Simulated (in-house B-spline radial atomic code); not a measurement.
# Es5+: [Rn] 5f8

All numbers are computed (Dirac-Hartree-Fock, average of configuration; Fermi nucleus of rms radius 5.85048 fm) with a radial B-spline atomic code at the basis-set limit, not measured.

Screening seen three ways: the hydrogenic charge with the same mean radius, Z_r = [3n² - l(l+1)]/(2<r>), the one with the same energy, Z_e = n√(-2ε), and Slater's rules. Values are occupation-weighted means over j. An effective charge above Z reflects the relativistic contraction of the inner shells.

```
shell  electrons   ε (eV)  <r> (bohr)     Z_r     Z_e  Slater
   1s          2  -139540      0.0122  122.94  101.27   98.70
   2s          2   -27074      0.0503  119.29   89.22   94.85
   2p          6   -22451     0.04777  104.66   81.24   94.85
   3s          2  -7134.6      0.1314  102.76   68.70   87.75
   3p          6  -5836.6      0.1363   91.74   62.14   87.75
   3d         10  -4595.6      0.1263   83.12   55.14   77.85
   4s          2  -1992.1      0.2837   84.60   48.40   71.25
   4p          6  -1556.9      0.3057   75.24   42.79   71.25
   4d         10  -1090.4      0.3188   65.86   35.81   59.85
   4f         14  -648.73        0.31   58.07   27.62   48.45
   5s          2  -524.82      0.5815   64.49   31.05   41.35
   5p          6  -381.08      0.6506   56.10   26.46   41.35
   5d         10  -218.06      0.7559   45.64   20.02   27.85
   6s          2  -131.24       1.247   43.31   18.63   14.45
   6p          6  -90.287       1.478   35.86   15.46   14.45
   5f          8  -76.571       1.011   31.16   11.86   18.55
```

The least bound orbital is 5f7/2 at -75.67 eV, while the most diffuse is 6p3/2 (<r> = 1.543 bohr against 1.02 bohr): energy order and size order differ.

Spin-orbit splittings of the orbital energies (j = l + 1/2 above j = l - 1/2 when positive): 2p 5554 eV, 3p 1316 eV, 3d 253 eV, 4p 359.8 eV, 4d 64.61 eV, 4f 17.59 eV, 5p 91.96 eV, 5d 14.13 eV, 6p 18.3 eV, 5f 2.1 eV.

For the 1s electron the small component carries 15.1 % of the norm, the zero-frequency Breit interaction raises the level by 663.2 eV, self-energy by 475.5 eV, and vacuum polarisation lowers it by 132.9 eV.

The density falls to 0.001 bohr⁻³ at 3.073 bohr; Σ<r²> = 41.777 bohr² gives, by the non-relativistic formula and without the paramagnetism of open shells, a Langevin diamagnetic susceptibility of -33.09×10⁻⁶ cm³/mol.

Time and hardware: a run of the calculation behind this took 1.6 s of wall time on one thread (processor not recorded).
